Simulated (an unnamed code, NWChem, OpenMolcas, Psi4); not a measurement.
A small benchmark: atomisation enthalpy at 298 K

8 molecules holding an element from Na to Cl; the atomisation enthalpy at 298 K in kJ/mol, computed less measured. Shapes, held fixed at every level: PBE0-D4/def2-TZVP. Flexible molecules stand in one conformer, not always the lowest. Thermal terms are harmonic and unscaled (PBE0-D4/def2-TZVP); the spin-orbit lowering of the free atoms is taken from their spectra. Programs: unnamed code, NWChem 7.3.0, OpenMolcas 26.06, Psi4 1.11. A level may come from different programs for different species; with the same settings they agree closely. Measured values: Active Thermochemical Tables, CRC Handbook of Chemistry and Physics, NIST-JANAF tables.

Levels: A = HF/def2-SVP; B = revPBE/cc-pVDZ; C = MP2/def2-SVP.

| molecule | from tabulated heats | A | B | C |
| --- | --- | --- | --- | --- |
| SiCl4 (silicon tetrachloride) | 1598 | -473 | -161 | -114 |
| C2H3ClO (acetyl chloride) | 2700 | -807 | -40 | -77 |
| C2H2Cl4 (1,1,2,2-tetrachloroethane) | 2504 | -851 | -97 | -109 |
| C2H4Cl2 (1,1-dichloroethane) | 2676 | -741 | -85 | -114 |
| Si(CH3)Cl3 (methyltrichlorosilane) | 2714 | -670 | -142 | -115 |
| C2H6S (dimethyl sulfide) | 3056 | -811 | -111 | -170 |
| C2H6S2 (dimethyl disulfide) | 3320 | -980 | -132 | -226 |
| C3H8S (2-propanethiol) | 4248 | -1085 | -149 | -188 |

Which level does best on this set, which worst, and which err to one side?


```
         level                 kind  mean error  mean absolute error  worst case
   HF/def2-SVP         Hartree–Fock      -802.2                802.2       C3H8S
revPBE/cc-pVDZ                  GGA      -114.6                114.6       SiCl4
  MP2/def2-SVP  perturbation theory      -139.1                139.1      C2H6S2
```

On this set revPBE/cc-pVDZ has the smallest mean absolute error and HF/def2-SVP the largest. HF/def2-SVP is too low in 8 of 8; revPBE/cc-pVDZ is too low in 8 of 8; MP2/def2-SVP is too low in 8 of 8. The heats of C2H2Cl4 come from older tables and can be uncertain by 10 kJ/mol or more. The tabulated value of Si(CH3)Cl3 is in doubt (older tables, estimates, or at odds with other calculations) and kept here. Over the 7 molecules whose values aren't doubted the mean absolute errors are A 821.1; B 110.7; C 142.6. For MP2/def2-SVP the error grows with the size of the molecule. Hartree–Fock lacks correlation and underbinds. Correlated wave functions converge slowly with the basis. The set is small.

Run times: PBE0-D4/def2-TZVP vibrational analysis in the unnamed code (8 runs, 5 to 12 atoms), 40 s to 9.3 min each on 2 to 4 threads. The times give a sense of scale. Some hosts were shared, so the times are rough. The unnamed code was a development build.
